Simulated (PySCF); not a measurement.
These 11 structures share the formula C3H7FSi. Method: PBE0-D3(BJ)/def2-SVP geometry optimisation, gas phase in PySCF. Energies are electronic, without zero-point or thermal terms, for one conformer each. No frequencies were run at this level. Point groups hold within 0.08 Å.

Question: Order them by energy at this level, lowest first, and give relative energies in kJ/mol.
A. `C[Si@@H]1C[C@@H]1F`
B. `F[C@@H]1C[C@H]1[SiH3]`
C. `C/C([SiH3])=C/F`
D. `C[C@@H]1[SiH2][C@H]1F`
E. `[CH2:1]=[CH:2][SiH2:3][CH2:4][F:5]` with C1–C2–Si3–C4 123°, C2–Si3–C4–F5 60°
F. `[CH2:1]=[CH:2][CH2:3][SiH2:4][F:5]` with C1–C2–C3–Si4 -97°, C2–C3–Si4–F5 -173°
G. `[F:1][C@H:2]1[CH2:3][CH2:4][SiH2:5]1` with F1–C2–C3–C4 152°, C2–C3–C4–Si5 -27°, C3–C4–Si5–C2 21°, F1–C2–Si5–C4 -140°
H. `[F:1][SiH2:2][CH:3]1[CH2:4][CH2:5]1` with F1–Si2–C3–C4 151°
I. `C[C@@H]1[SiH2][C@@H]1F`
J. `C/C([SiH3])=C\F`
K. `[CH2:1]=[CH:2][C@H:3]([F:4])[SiH3:5]` with C1–C2–C3–F4 -142°

Answer: F (0.0), H (3.1), J (159.9), G (160.7), C (164.4), B (188.2), A (191.0), E (195.6), K (208.1), D (226.5), I (228.3).

As drawn, the lowest has an Si–F bond and a C=C bond outside aromatic rings, which the highest lacks; the highest has a three-membered ring, which the lowest lacks. Neighbours about 10 kJ/mol apart or less (C=CC[SiH2]F and F[SiH2]C1CC1; C/C([SiH3])=C\F and F[C@H]1CC[SiH2]1; F[C@H]1CC[SiH2]1 and C/C([SiH3])=C/F; F[C@@H]1C[C@H]1[SiH3] and C[Si@@H]1C[C@@H]1F; others) can change places with a better method, another conformer or zero-point energy. C/C([SiH3])=C\F and C/C([SiH3])=C/F are stereoisomers, 4.5 kJ/mol apart in the conformers taken. C[C@@H]1[SiH2][C@H]1F and C[C@@H]1[SiH2][C@@H]1F are stereoisomers, 1.8 kJ/mol apart in the conformers taken.

```tsv
SMILES	E (Eh)	E rel (kJ/mol)	dipole (D)	point group	A, B, C (MHz)
C=CC[SiH2]F	-507.28680	0.0	1.49	C1	12898, 1736, 1672
F[SiH2]C1CC1	-507.28562	3.1	2.05	C1	9723, 2270, 2043
C/C([SiH3])=C\F	-507.22590	159.9	0.48	near Cs	7022, 2292, 1783
F[C@H]1CC[SiH2]1	-507.22560	160.7	1.78	C1	6214, 3428, 2447
C/C([SiH3])=C/F	-507.22416	164.4	1.74	–	4281, 3463, 1982
F[C@@H]1C[C@H]1[SiH3]	-507.21511	188.2	1.04	C1	9508, 2101, 1898
C[Si@@H]1C[C@@H]1F	-507.21404	191.0	1.60	C1	5964, 3042, 2438
C=C[SiH2]CF	-507.21230	195.6	1.53	C1	7693, 2041, 1786
C=C[C@H](F)[SiH3]	-507.20754	208.1	1.57	C1	5119, 2808, 1989
C[C@@H]1[SiH2][C@H]1F	-507.20053	226.5	1.71	C1	4520, 3612, 2237
C[C@@H]1[SiH2][C@@H]1F	-507.19985	228.3	1.56	C1	4675, 3850, 2550
```

How do the relative energies change in single points at PBE0/pcSseg-1 (no added dispersion term) on the same geometries?

```
                SMILES  PBE0-D3(BJ)/def2-SVP (kJ/mol)  PBE0/pcSseg-1 (kJ/mol)  shift
           C=CC[SiH2]F                            0.0                     0.0    0.0
          F[SiH2]C1CC1                            3.1                     8.5   +5.4
       C/C([SiH3])=C\F                          159.9                   168.0   +8.1
      F[C@H]1CC[SiH2]1                          160.7                   171.6  +10.9
       C/C([SiH3])=C/F                          164.4                   173.3   +8.9
 F[C@@H]1C[C@H]1[SiH3]                          188.2                   200.9  +12.7
    C[Si@@H]1C[C@@H]1F                          191.0                   198.3   +7.3
           C=C[SiH2]CF                          195.6                   196.0   +0.4
     C=C[C@H](F)[SiH3]                          208.1                   212.6   +4.5
 C[C@@H]1[SiH2][C@H]1F                          226.5                   236.5  +10.0
C[C@@H]1[SiH2][C@@H]1F                          228.3                   239.3  +11.0
```

Each column counts from its own lowest isomer. The lowest isomer stays, but the order above it changes; the largest shift is 12.7 kJ/mol.

Wall-clock times with 12 atoms in the input: PBE0/pcSseg-1 NMR shielding (10 runs), 6.9 to 10 s each; PBE0-D3(BJ)/def2-SVP geometry optimisation (11 runs), 16 to 41 s each. They ran on one thread (processor not recorded). This isn't a like-for-like benchmark.
